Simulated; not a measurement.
A set of 12 reactions (group exchange), with CCSD(T)/CBS values in kJ/mol:

```tsv
reaction	ΔE
`[BH2][SnH2][CH2]Cl` + `N[SiH3]` → `B[SiH2]N` + `Cl[CH2][SnH3]`	29.3
`CC(C)[O][MgH]` + `CF` → `[F][MgH]` + `COC(C)C`	-68.7
`CO[SiH](O)S` + CH₄ → `CO[SiH](C)O` + H₂S	65.7
`CC(=S)[NH][AlH2]` + `C[SiH2]C` → `C[SiH](C)[AlH2]` + `CC(N)=S`	103.8
`NB(O)[SeH]` + `F[SiH]1CO1` → `F[Si]1([SeH])CO1` + `NBO`	-25.2
`OC(O)(O)[SiH2]F` + `C/N=C\F` → `F/C=N/[SiH2]F` + `CC(O)(O)O`	-130.9
`[F][Ge][O][SiH3]` + `CNCN` → `NCN[SiH3]` + `C[O][Ge][F]`	78.7
`C[SiH2]N[SiH](O)O` + `CCCO` → `CC[SiH](O)O` + `C[SiH2]NCO`	97.2
`C#C[SiH2]C=O` + `C=N[SiH2]C` → `C#C[SiH2][SiH2]C` + `C=NC=O`	12.4
`C[O][GaH][SeH]` + `[NH]1[AlH][SiH2]1` → `[SeH][SiH]1[NH][AlH]1` + `C[O][GaH2]`	31.4
`CO[Si](C)(F)[SeH]` + `C[SiH2]N` → `C[SiH](N)[SeH]` + `CO[SiH](C)F`	-11.1
`O[SiH2]C[Si](O)(O)O` + `CCCCCCC` → `O[SiH2]C[SiH](O)O` + `CCCC(O)CCC`	198.9
```

Gas-phase electronic energies from the program, PBE0-D4/def2-TZVP geometries. CCSD(T)/CBS is the MP2 limit (def2-TZVPP, def2-QZVPP) plus CCSD(T) − MP2 in def2-TZVPP, frozen cores. This one scheme is used for every species. Double bonds are as drawn, so ΔE can hold a change between cis and trans. DFT in def2-TZVPP. B3LYP here is the variant with VWN-RPA as its local correlation; programs differ in this. Elements past krypton have def2 core potentials. For Ga, Ge, Mg, Se, Sn outer-core shells are correlated without core-valence functions, which leaves a few kJ/mol of doubt a bond. Scalar relativity is left out up to krypton. One conformer a species, not always the lowest. Close contacts that the SMILES don't draw, and that count in the energies: Cl···B 2.10 Å in `[BH2][SnH2][CH2]Cl`.

Q: Give the mean, mean absolute and largest difference (level minus CCSD(T)/CBS, kJ/mol) for: r2SCAN-D4, B3LYP-D4, ωB97M-V, PBE, r2SCAN, B3LYP, HF/def2-TZVPP, SCS-MP2/def2-TZVPP, CCSD/def2-TZVPP, CCSD(T)/def2-TZVPP, SCS-MP2/def2-QZVPP, HF/CBS(def2), MP2/CBS(def2), CCSD/CBS(def2). (Best estimate.)

A: The calculation gave: 
| level | mean | mean absolute | largest |
| --- | --- | --- | --- |
| r2SCAN-D4 | -2.5 | 3.6 | -15.0 |
| B3LYP-D4 | -2.1 | 4.2 | -10.4 |
| ωB97M-V | -1.4 | 1.9 | -5.5 |
| PBE | -6.0 | 9.6 | -23.2 |
| r2SCAN | -2.5 | 3.5 | -14.4 |
| B3LYP | -2.8 | 4.8 | -15.7 |
| HF/def2-TZVPP | -1.7 | 10.6 | -52.6 |
| SCS-MP2/def2-TZVPP | 0.9 | 2.6 | 9.3 |
| CCSD/def2-TZVPP | -0.9 | 2.8 | -14.1 |
| CCSD(T)/def2-TZVPP | -0.7 | 1.9 | -5.4 |
| SCS-MP2/def2-QZVPP | 1.3 | 2.8 | 9.0 |
| HF/CBS(def2) | -1.7 | 10.9 | -52.6 |
| MP2/CBS(def2) | 2.1 | 4.5 | 12.3 |
| CCSD/CBS(def2) | -0.2 | 2.1 | -8.8 |

The largest T1 diagnostic in the set is 0.017, for `CC(=S)[NH][AlH2]` (customary mark 0.02).

CCSD(T)/CBS is a level of theory with its own doubt, and the functionals carry their triple-zeta basis error, so these figures describe this set and don't rank the functionals.

Wall times of runs on species here (3 to 24 atoms): PBE0-D4/def2-TZVPP single point (48 runs), 0.25 to 13 s each on 2 to 4 threads, plus one NVIDIA H100 GPU for 7 of the runs; r2SCAN-D4/def2-TZVPP single point (48 runs), 0.45 to 18 s each on 2 to 4 threads, plus one NVIDIA H100 GPU for 7 of the runs; B97M-V/def2-TZVPP single point (34 runs), 0.55 to 18 s each on 2 to 4 threads, plus one NVIDIA H100 GPU for 2 of the runs; wB97M-V/def2-TZVPP single point (48 runs), 0.7 to 19 s each on 2 to 4 threads, plus one NVIDIA H100 GPU for 7 of the runs; PBE0-D4/def2-TZVP relaxation (48 runs), 0.6 s to 2.1 min each on 2 to 4 threads, plus one NVIDIA H100 GPU for 7 of the runs; PBE0-D4/def2-TZVP vibrational analysis (32 runs), 1.7 s to 3.6 min each on 2 to 4 threads. They ran on various AMD EPYC, Arm Neoverse and Intel Xeon processors (where recorded). Some hosts and some GPUs were shared, and the program was a development build.
